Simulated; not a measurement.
Reactions of BBrFH (`FBBr`).

Gas-phase electronic energies from the program, PBE0-D4/def2-TZVP geometries. CCSD(T)/CBS adds triple-zeta CCSD(T) − MP2 to the extrapolated MP2 energy (def2 sets, frozen cores). This one scheme is used for every species. DFT in def2-TZVPP. B3LYP here is the variant with VWN-RPA as its local correlation; programs differ in this. For Br, Ga, Ge outer-core shells are correlated without core-valence functions, which leaves a few kJ/mol of doubt a bond. Scalar relativity is left out up to krypton. One conformer a species, not always the lowest.

```json
{"reaction": "`FBBr` + `C[NH][GeH3]` → `C[N]([GeH3])BF` + HBr", "r2SCAN-D4 (kcal/mol)": "-14.2", "CCSD/CBS(def2) (kcal/mol)": "-14.6", "ωB97M-V (kcal/mol)": "-15.2", "B3LYP-D4 (kcal/mol)": "-15.3"}
{"reaction": "`FBBr` + `C=C=S` → `S=C=CBBr` + H–F", "r2SCAN-D4 (kcal/mol)": "17.4", "CCSD/CBS(def2) (kcal/mol)": "18.0", "ωB97M-V (kcal/mol)": "19.1", "B3LYP-D4 (kcal/mol)": "18.1"}
{"reaction": "`FBBr` + `C[N](C)[GaH2]` → `C[N](C)[GaH][BH]Br` + H–F", "r2SCAN-D4 (kcal/mol)": "38.8", "CCSD/CBS(def2) (kcal/mol)": "35.9", "ωB97M-V (kcal/mol)": "39.5", "B3LYP-D4 (kcal/mol)": "38.7"}
{"reaction": "`FBBr` + `[Cl][GaH][Cl]` → `ClBBr` + `[F][GaH][Cl]`", "r2SCAN-D4 (kcal/mol)": "20.1", "CCSD/CBS(def2) (kcal/mol)": "20.8", "ωB97M-V (kcal/mol)": "20.7", "B3LYP-D4 (kcal/mol)": "20.6"}
{"reaction": "`FBBr` + `OCS` → `FBOCS` + HBr", "r2SCAN-D4 (kcal/mol)": "-17.2", "CCSD/CBS(def2) (kcal/mol)": "-16.9", "ωB97M-V (kcal/mol)": "-17.7", "B3LYP-D4 (kcal/mol)": "-18.4"}
{"reaction": "`FBBr` + `C1N[SiH2]1` → `FBC1N[SiH2]1` + HBr", "r2SCAN-D4 (kcal/mol)": "11.4", "CCSD/CBS(def2) (kcal/mol)": "12.0", "ωB97M-V (kcal/mol)": "11.3", "B3LYP-D4 (kcal/mol)": "11.0"}
{"reaction": "`FBBr` + H₂S → `FBS` + HBr", "r2SCAN-D4 (kcal/mol)": "0.5", "CCSD/CBS(def2) (kcal/mol)": "1.7", "ωB97M-V (kcal/mol)": "1.0", "B3LYP-D4 (kcal/mol)": "0.7"}
{"reaction": "`FBBr` + `BO` → `BOBF` + HBr", "r2SCAN-D4 (kcal/mol)": "-8.2", "CCSD/CBS(def2) (kcal/mol)": "-9.7", "ωB97M-V (kcal/mol)": "-9.2", "B3LYP-D4 (kcal/mol)": "-9.5"}
{"reaction": "`FBBr` + H₂O → `OBF` + HBr", "r2SCAN-D4 (kcal/mol)": "-16.2", "CCSD/CBS(def2) (kcal/mol)": "-15.5", "ωB97M-V (kcal/mol)": "-16.8", "B3LYP-D4 (kcal/mol)": "-17.1"}
```

Task: Give the CCSD(T)/CBS values in the same order. (Estimate.)

Result: Computed: -14.7, 16.7, 34.9, 20.2, -16.7, 11.7, 1.5, -8.9, -15.0 kcal/mol.

Largest T1 diagnostic: 0.017, for `C=C=S`.

Wall-clock times of runs on species here (2 to 14 atoms): PBE0-D4/def2-TZVPP single point (22 runs), 0.15 to 6 s each on 2 to 4 threads, plus one NVIDIA H100 GPU for one of the runs; r2SCAN-D4/def2-TZVPP single point (22 runs), 0.45 to 9 s each on 2 to 4 threads, plus one NVIDIA H100 GPU for one of the runs; PBE0-D4/def2-TZVP relaxation (22 runs), 0.6 to 63 s each on 2 to 4 threads, plus one NVIDIA H100 GPU for one of the runs; PBE0-D4/def2-TZVP vibrational analysis (21 runs), 0.8 s to 5.4 min each on 2 to 4 threads, plus one NVIDIA H100 GPU for one of the runs. They ran on various AMD EPYC, Arm Neoverse and Intel Xeon processors (where recorded). Some hosts and some GPUs were shared with other jobs. The program was a development build.
